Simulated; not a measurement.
Gas-phase electronic energies from the program, PBE0-D4/def2-TZVP geometries. CBS: MP2 limit from def2 TZ/QZ plus the TZ coupled-cluster correction, frozen cores. Functionals use def2-TZVPP. Elements past krypton have def2 core potentials. For Br, Mo outer-core shells are correlated without core-valence functions, which leaves a few kJ/mol of doubt a bond. Scalar relativity is left out up to krypton. Each species was taken in one conformer, which may not be the lowest.

`[NH2][Al]([NH2])[Br]` + `[CH3][Mo](=[O])([F])=[S]` → `[NH2][Al]([F])[Br]` + `[CH3][Mo]([NH2])(=[O])=[S]`  (redistribution)

Problem. Is it downhill or uphill in electronic energy at CCSD(T)/CBS, and by how much? (Best estimate.)

Solution. The program gave: Downhill: ΔE = -13.8 kcal/mol.

Problem. What do these levels give: LDA (SPW92), BHLYP-D4, PBE, r2SCAN, PBE0, LC-ωPBE? (Estimate.)

Solution. Computed: LDA (SPW92) -11.3, BHLYP-D4 -12.8, PBE -10.5, r2SCAN -10.7, PBE0 -11.5, LC-ωPBE -9.9 kcal/mol.

Largest T1 diagnostic among the species: 0.025, so the coupled-cluster value is less sure than usual.

Leaving LDA and LC-ωPBE aside and taking each functional with its dispersion term where it has one, the values, not all of them listed here, spread over 2.4 kcal/mol, from PBE-QIDH to B97M-V. LDA lies −0.8 kcal/mol from PBE without D4. In def2-TZVPP, CCSD(T) changes the Hartree–Fock value by −1.5 kcal/mol (the triples alone add −0.1 kcal/mol) and MP2 changes it by −2.5 kcal/mol.

Wall-clock times of runs on species here (6 to 10 atoms): PBE0-D4/def2-TZVPP single point (4 runs), 1.1 to 5.5 s each on 2 to 4 threads; PBE0-D4/def2-TZVP vibrational analysis (4 runs), 41 s to 1.7 min each on 2 to 4 threads, plus one NVIDIA H100 GPU for one of the runs. They ran on various AMD EPYC and Arm Neoverse processors (where recorded). Some hosts and some GPUs were shared, so the times are rough. The program was a development build.
